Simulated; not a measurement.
The hafnium ion Hf2+, configuration [Kr] 4d10 4f14 5s2 5p4 5d2 6p2 (not the ground configuration).

Calculated with a radial shooting solver on a logarithmic mesh with Libxc functionals: Dirac Kohn-Sham, LDA (Slater exchange, Perdew-Wang correlation), spin-unpolarised, spherical densities, point nucleus; open shells fill j = l - 1/2 first.

Energy parts (hartree):
| part | energy |
|---|---|
| total | -15084.9294 |
| kinetic | 16873.8291 |
| electron-nucleus | -37509.6126 |
| Hartree | 5850.3674 |
| exchange-correlation | -299.5133 |

Orbitals (lengths in bohr, moments of r in powers of bohr; r(max) is where P^2 peaks; r(90%) holds 90 % of the orbital's charge):
orbital	occ.	eigenvalue (hartree)	r(90%)	<r^2>	r(max)
1s1/2	2	-2395.141	0.0345	0.0004955	0.01191
2s1/2	2	-410.2790	0.125	0.007590	0.06829
2p1/2	2	-392.0106	0.110	0.005436	0.05092
2p3/2	4	-348.2529	0.120	0.006642	0.05755
3s1/2	2	-94.26531	0.306	0.04976	0.1925
3p1/2	2	-86.15174	0.298	0.04576	0.1804
3p3/2	4	-76.77655	0.318	0.05243	0.1942
3d3/2	4	-63.00136	0.290	0.04082	0.1523
3d5/2	6	-60.95480	0.296	0.04266	0.1561
4s1/2	2	-19.81015	0.674	0.2481	0.4379
4p1/2	2	-16.48758	0.692	0.2570	0.4383
4p3/2	4	-14.33555	0.740	0.2939	0.4676
4d3/2	4	-8.86579	0.795	0.3248	0.4660
4d5/2	6	-8.47175	0.812	0.3390	0.4754
5s1/2	2	-3.47654	1.60	1.402	1.010
5p1/2	2	-2.50704	1.79	1.708	1.086
5p3/2	2	-2.19557	1.93	1.984	1.168
4f5/2	6	-1.70893	1.11	0.5521	0.4511
4f7/2	8	-1.64389	1.13	0.5717	0.4564
5d3/2	2	-0.93279	2.76	3.817	1.489
5d5/2	0	-0.90254	2.82	4.007	1.526
6s1/2	0	-0.81981	3.91	8.357	2.483
6p1/2	2	-0.60268	4.57	11.38	2.883
6p3/2	0	-0.55744	4.85	12.83	3.081
6d3/2	0	-0.29560	6.97	26.33	4.450
6d5/2	0	-0.29046	7.07	27.11	4.524
7p1/2	0	-0.23851	9.17	47.26	6.275
7p3/2	0	-0.22470	9.63	52.20	6.609
5f5/2	0	-0.21327	7.35	27.26	4.181
5f7/2	0	-0.21269	7.37	27.46	4.197

The highest occupied level is 6p1/2 at -16.400 eV. The configuration is held as typed, so some empty levels lie below it. Summed over all electrons, <r^2> = 54.87 bohr^2, which gives a Langevin (diamagnetic) susceptibility term of -43.5 x 10^-6 cm^3/mol. The density falls to 0.001 e/bohr^3 at r = 4.60 bohr.

Cost: the run behind this needed 0.3 s of wall time on one thread (processor not recorded).
